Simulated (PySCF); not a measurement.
Level of theory: PBE-D3(BJ)/def2-TZVP // B3LYP-D3(BJ)/def2-TZVP in PySCF. All species are isolated molecules in the gas phase. One relaxed conformer stands for a flexible species; it need not be the lowest. Delta-SCF ions had no search for a lower state. 

Reference species (SMILES): `O(C)CN` (neutral, multiplicity 1).

```
Property                                   Value
--------------------------------------  --------
vertical ionisation energy (Delta-SCF)   9.16 eV
HOMO                                    -5.66 eV
HOMO–LUMO gap                            5.91 eV
```

Changed species: `CNCO` (C–N–C–O torsion 171°, N–C–O–H torsion -49°).

**Question.** Predict the effect on the vertical ionisation energy (Delta-SCF), HOMO and HOMO–LUMO gap.

**Answer.** the vertical ionisation energy (Delta-SCF) falls by 0.29 eV, to 8.87 eV; the HOMO increases by 0.32 eV, to -5.34 eV; the HOMO–LUMO gap falls by 0.17 eV, to 5.74 eV.
